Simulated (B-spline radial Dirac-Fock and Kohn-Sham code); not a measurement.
Form factor and incoherent scattering function of Lr⁵⁰⁺

System: lawrencium as Lr⁵⁰⁺, [Kr] 4d10 4f7.

Input of the calculation (task.json; shells as n, l, electrons):

```json
{"items": [{
  "Z": 103,
  "q": 50,
  "cfg": [[1, 0, 2], [2, 0, 2], [2, 1, 6], [3, 0, 2], [3, 1, 6], [3, 2, 10], [4, 0, 2], [4, 1, 6], [4, 2, 10], [4, 3, 7]],
  "A": 266,
  "rrms": 5.9465,
  "do": ["scatter"],
  "s": [0.0, 0.06, 0.07, 0.09, 0.1, 0.12, 0.15, 0.18, 0.21, 0.25, 0.3, 0.36, 0.43, 0.51, 0.61, 0.73, 0.87, 1.04, 1.25, 1.49, 1.78, 2.12, 2.54],
  "pz": [0, 0.1, 0.2, 0.3, 0.4, 0.5, 0.6, 0.8, 1.0, 1.2, 1.4, 1.6, 1.8, 2.0, 2.5, 3.0, 4.0, 5.0, 7.0, 10.0, 15.0, 20.0, 30.0, 40.0, 60.0, 100.0],
  "hv_scatter": [1000, 5000, 8047.8, 17479.3, 30000, 100000, 200000, 1000000]
}]}
```

Run with: `python xray_run.py task.json out`

Method: Dirac-Fock densities. Computed with a radial atomic solver. f₀ is the Fourier transform of the spherical electron density, S the Waller-Hartree incoherent function, and s = sin θ/λ. The electron scattering factor follows from the Mott-Bethe formula f_e = 0.023934 Å⁻¹·(Z − f₀)/s².

```
s (Å⁻¹)      f₀       S  f_e (Å)
      0  53.000   0.000        –
   0.06  52.935   0.048  332.849
   0.07  52.912   0.065  244.657
   0.09  52.854   0.108  148.172
    0.1  52.820   0.133  120.102
   0.12  52.741   0.191   83.535
   0.15  52.596   0.298   53.617
   0.18  52.419   0.428   37.364
   0.21  52.212   0.580   27.564
   0.25  51.888   0.816   19.573
    0.3  51.409   1.164   13.720
   0.36  50.732   1.654    9.653
   0.43  49.808   2.315    6.885
   0.51  48.591   3.175    5.007
   0.61  46.861   4.380    3.611
   0.73  44.538   5.962    2.626
   0.87  41.594   7.920    1.942
   1.04  37.858  10.341    1.441
   1.25  33.296  13.247    1.068
   1.49  28.524  16.331    0.803
   1.78  23.748  19.682    0.599
   2.12  19.655  23.171    0.444
   2.54  16.417  26.966    0.321
```

f₀ starts at the number of electrons, 53, and has fallen to half at s ≈ 1.61 Å⁻¹. The sum of ⟨r²⟩ over the electrons is 2.452 bohr². For an ion f_e diverges as s goes to zero, because of the net charge.
